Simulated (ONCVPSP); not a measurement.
# Pu (Z = 94): one change to an ONCV potential, before and after

ONCVPSP 4.0.1 input, shortened (lines: element, Z, core and valence counts, functional; n l f; lmax; l rc ep ncon nbas qcut; lloc lpopt rc5 dvloc0; l nproj debl; icmod fcfact rcfact), PBE, scalar-relativistic:

```
  Pu 94.00   14    3        4      upf
    1    0    2.00
    2    0    2.00
    2    1    6.00
    3    0    2.00
    3    1    6.00
    3    2   10.00
    4    0    2.00
    4    1    6.00
    4    2   10.00
    4    3   14.00
    5    0    2.00
    5    1    6.00
    5    2   10.00
    6    0    2.00
    5    3    6.00
    6    1    6.00
    7    0    2.00
    3
    0    3.80    0.00    4    7    2.00
    1    2.65    0.00    3    6    5.30
    2    3.75    0.45    3    7    2.30
    3    1.15    0.00    4    7    8.70
    4    5    0.95    1.00
    0    2    3.80
    1    2    0.40
    2    2    1.60
    3    2    1.20
    3    5.75    1.75
```

In the p channel the program set the typed energies aside and used -0.822, 0.250 Ha. In the d channel the program set the typed energies aside and used -0.048, 1.552 Ha.

Change: core correction Teter function, fcfact 5.75, rcfact 1.62.

Cutoffs: the cutoffs (Ha) at which the residual kinetic energy of the hardest occupied pseudo-wave falls to 1 and 0.1 mHa per electron; they do not see the model core or the augmentation charge, which bear on the density cutoff. Errors are all-electron minus pseudo energies relative to the spin-unpolarised reference configuration.

Task: How do hardness, ghosts and transferability respond?

Result: The potential gets neither clearly harder nor softer (140 Ha and 161 Ha → 140 Ha and 161 Ha); both files keep a bound ghost (d, p, s); of the 3 tests that both files solve, the error grows in 0 and shrinks in 2 by more than 15 % and 0.3 meV (median size 131.4 → 70.7 meV). A model core, the more so a compact one, raises the density cutoff, which this test does not measure.

```tsv
quantity	base	changed
cutoff, loose	140 Ha	140 Ha
cutoff, tight	161 Ha	161 Ha
bound ghosts	s, p, d	s, p, d
GHOST(+) flags under 300 eV	s at 110.8 eV	s at 110.8 eV
tests with a reliable result	3 of 4	3 of 4
error for 5f6 6p6 7s1, meV [ΔE 6.33 eV]	-31	-23
error for 5f6 6p6 7s0, meV [ΔE 18.05 eV]	-131	-71
error for 5f5 6p6 6d1 7s2, meV [ΔE 1.83 eV]	-181	-175
s: phases at 3.86 bohr within 0.05 rad from the reference energy up to (Ha; the scan ends near 5)	n/a	n/a
p: phases at 2.70 bohr within 0.05 rad from the reference energy up to (Ha; the scan ends near 5)	3.9	3.9
d: phases at 3.82 bohr within 0.05 rad from the reference energy up to (Ha; the scan ends near 5)	0.5	0.5
f: phases at 1.17 bohr within 0.05 rad from the reference energy up to (Ha; the scan ends near 5)	to the end of the scan	to the end of the scan
rms error of d²Exc/dni dnj with the model core, mHa	2.75	1.99
```

 A true bound ghost makes a file unfit for plane-wave use even where its test errors are small: the radial tests pick states by their node count and pass the ghost by.

The phases are scanned on a grid, which can step over a narrow ghost, so a range of agreement may be shorter than given.

Cost: two timed runs behind this took 8.3 s of wall time each, on one thread (processor not recorded).
